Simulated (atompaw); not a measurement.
# Plane-wave convergence, PAW (atompaw) potential for Np (Z = 93)

* Element: Np (Z = 93)
* Generator: atompaw 4.2.0.5
* Type: PAW
* Functional: PBE
* Relativity: scalar-relativistic
* Frozen core: [Xe] 4f14 5d10
* Valence charge: 15
* Reference configuration: 5f4 6s2 6p6 6d1 7s2 7p0
* Partial waves: 6s (bound): rc 1.65 bohr; 7s (bound): rc 3.00 bohr; 6p (bound): rc 3.00 bohr; 7p (bound, empty): rc 3.00 bohr; 6d (bound): rc 3.00 bohr; 6d channel at 0.4 Ry: rc 2.35 bohr; 5f (bound): rc 1.60 bohr; 5f channel at 3 Ry: rc 1.60 bohr
* Local potential: bessel scheme, radius 2.55 bohr
* Core correction: smooth core density matched at 2.40 bohr
* Augmentation charge: besselshape compensation charge, radius 2.50 bohr; PAW radius 3.00 bohr; waves and projectors: custom polynom vanderbiltortho

The pseudo-atom Hamiltonian at the reference potential is diagonalised in spherical Bessel functions j_l(qr) that vanish at 20 bohr, with q² up to the cutoff. All-electron valence levels (Ry): 6s -3.6717, 7s -0.3164, 6p -1.7634, 7p -0.0836, 6d -0.1663, 5f -0.3140.

Question: How do the lowest levels (Ry) of each channel move with the cutoff, and are there ghosts?

Answer:

```csv
cutoff (Ry),s #1,s #2,p #1,p #2,d #1,d #2,f #1,Σ f·Δε (mRy)
8,-3.5186,-0.3161,-1.7619,-0.0833,-0.1651,0.0493,0.0943,1950.0
12,-3.5899,-0.3163,-1.7627,-0.0834,-0.1661,0.0491,0.0942,1800.7
18,-3.6611,-0.3164,-1.7634,-0.0835,-0.1663,0.0491,0.0940,1653.4
25,-3.6702,-0.3164,-1.7634,-0.0835,-0.1663,0.0491,0.0139,1314.7
35,-3.6708,-0.3164,-1.7634,-0.0835,-0.1663,0.0491,-0.2754,156.2
45,-3.6715,-0.3164,-1.7634,-0.0835,-0.1663,0.0491,-0.3090,20.4
55,-3.6716,-0.3164,-1.7634,-0.0835,-0.1663,0.0491,-0.3096,17.8
70,-3.6717,-0.3164,-1.7634,-0.0835,-0.1663,0.0491,-0.3125,5.9
90,-3.6717,-0.3164,-1.7634,-0.0835,-0.1663,0.0491,-0.3136,1.3
110,-3.6717,-0.3164,-1.7634,-0.0835,-0.1663,0.0491,-0.3138,0.7
140,-3.6717,-0.3164,-1.7634,-0.0835,-0.1663,0.0491,-0.3139,0.2
400,-3.6717,-0.3164,-1.7634,-0.0835,-0.1663,0.0491,-0.3140,0.0
```

Result: no extra level below or beside the all-electron valence levels (s, p, d, f tested); 10 mRy is reached at 70 Ry and 1 mRy at 110 Ry.

Run time: the atompaw run behind this took 24 s (wall time) on one thread (processor not recorded).
